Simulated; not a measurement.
A basis-limit estimate, worked out

An elementary step of CH₆FNOSi, singlet (CH₅NOSi ([NH2][C]([O])[SiH3]) + HF → CH₅NOSi ([NH2][C]([OH])[SiH2]) + HF; bonds formed: H1–F7, O5–H6; bonds broken: H1–Si2, H6–F7). “Start” is the structure reached by relaxing down from the saddle towards the reactants; PBE0-D4/def2-TZVP structures. The saddle:

```
atom    x (Å)    y (Å)    z (Å)
  H1  -1.3923  -1.4564  -0.6775
 Si2   0.3280  -1.0057  -0.9714
  C3   0.0687   0.4438   0.3367
  N4   0.9589   1.3670   0.6255
  O5  -1.0439   0.5323   0.9698
  H6  -1.6947  -0.2120   0.6293
  F7  -2.3306  -1.2607  -0.0403
  H8   0.9929  -0.1981  -2.0516
  H9   1.5015  -1.6552  -0.2925
 H10   1.8546   1.3531   0.1713
 H11   0.7572   2.0920   1.3008
```

Computed with an electronic-structure code (basis: def2-TZVPP and def2-QZVPP); correlated methods freeze the cores.

Energies in eV:

| quantity | saddle | start |
| --- | --- | --- |
| Hartree–Fock, triple zeta (X = 3) | -15214.14183 | -15216.24384 |
| Hartree–Fock, quadruple zeta (X = 4) | -15214.70630 | -15216.82322 |
| MP2 correlation, X = 3 | -27.66730 | -27.27176 |
| MP2 correlation, X = 4 | -29.85249 | -29.45097 |
| CCSD(T) correlation, X = 3 | -29.62540 | -29.16624 |

Problem. Work out the barrier at the basis limit: extrapolate Hartree–Fock as E(X) = E∞ + A exp(−7.88 √X) and the MP2 correlation as E(X) = E∞ + B X^−2.97 (the exponents that Neese and Valeev fitted for def2-TZVPP and QZVPP), then add CCSD(T) − MP2 in triple zeta.

Solution. Each step is linear, so take the differences first (saddle − start): Hartree–Fock 2.10201 (X = 3) and 2.11692 (X = 4); MP2 correlation -0.39554 and -0.40152; CCSD(T) correlation -0.45916.
Two points give E∞ = E(4) + w [E(4) − E(3)], with w = 1/(exp(7.88 (2 − √3)) − 1) = 0.1377 for Hartree–Fock and w = 1/((4/3)^2.97 − 1) = 0.7407 for the correlation.
Hartree–Fock: 2.11692 + 0.1377 × 0.01491 = 2.1190 eV.
MP2 correlation: -0.40152 + 0.7407 × (-0.00598) = -0.4059 eV.
CCSD(T) − MP2: -0.45916 − (-0.39554) = -0.0636 eV.
Sum: 2.1190 + (-0.4059) + (-0.0636) = 1.6495 eV, or 38.04 kcal/mol. Plain CCSD(T) in triple zeta gives 1.6428 eV, so the larger basis shifts the result by 0.0067 eV.

The T1 diagnostic stays at or below 0.017.

Labels in which every atom is bracketed show which atoms are joined, not bond orders.

For scale, one of the runs: CCSD(T)/def2-TZVPP, 250 basis functions, launched by `dft run in.yaml --threads 8 --pin off --events-out ev --progress --plain --max-ram 19148MiB`. The run took 25 s on 8 CPU threads of an AMD EPYC 9R45 (shared host), with 5.6 GiB of host memory at its peak.
